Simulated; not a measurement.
Start from `[CH3][Sn]([NH2])([F])[F]` and change one atom or group to get `[CH3][Sn]([F])([F])[I]`.

PBE0-D4/def2-TZVP geometries, multiplicity 1. Each molecule was computed in one conformer, which needn't be the lowest.

Elements past krypton have def2 core potentials.  Spin–orbit coupling is left out; it splits and shifts lone-pair levels of the heavy atoms by tenths of an eV.

| property | `[CH3][Sn]([NH2])([F])[F]` |
| --- | --- |
| LUMO energy (PBE0/def2-TZVPP) / eV | -0.96 |
| LUMO energy (PBE/def2-TZVPP) / eV | -1.94 |
| size of the dipole moment (ωB97M-V/def2-TZVPP) / D | 2.90 |
| HOMO energy (ωB97M-V/def2-TZVPP) / eV | -10.55 |
| LUMO energy (B3LYP/def2-TZVPP) / eV | -1.33 |
| zero-point energy (PBE0-D4/def2-TZVP) / kJ/mol | 171.4 |

Q: Give the same properties after the change, and the shifts. (Best estimate.)

A: Computed: 
| property | `[CH3][Sn]([F])([F])[I]` | shift |
| --- | --- | --- |
| LUMO energy (PBE0/def2-TZVPP) / eV | -2.17 | -1.21 |
| LUMO energy (PBE/def2-TZVPP) / eV | -3.03 | -1.09 |
| size of the dipole moment (ωB97M-V/def2-TZVPP) / D | 3.85 | 0.95 |
| HOMO energy (ωB97M-V/def2-TZVPP) / eV | -10.39 | 0.16 |
| LUMO energy (B3LYP/def2-TZVPP) / eV | -2.46 | -1.13 |
| zero-point energy (PBE0-D4/def2-TZVP) / kJ/mol | 107.0 | -64.4 |

With PBE0 the HOMO falls by 0.10 eV and the LUMO falls by 1.21 eV, so the gap narrows by about 1.11 eV. PBE moves the HOMO by -0.43 eV and ωB97M-V by 0.16 eV. The zero-point energy changes by -64.4 kJ/mol with -6 modes. Dipoles are sizes alone; their direction can turn.

Positive LUMOs are unbound, so they and the gaps depend on the basis.

B3LYP here is the variant with VWN-RPA as its local correlation; programs differ in this.

Wall-clock times of runs on species here (8 to 10 atoms): PBE0-D4/def2-TZVPP single point (2 runs), 1.1 to 3.1 s each; B97M-V/def2-TZVPP single point (2 runs), 2.4 to 9.5 s each; wB97M-V/def2-TZVPP single point (2 runs), 3.5 to 12 s each; PBE0-D4/def2-TZVP relaxation (2 runs), 30 to 75 s each; PBE0-D4/def2-TZVP vibrational analysis (2 runs), 55 s to 2.1 min each. They ran on 4 threads of AMD EPYC 9R45 or Arm Neoverse V2. The hosts were shared with other jobs. The program was a development build.
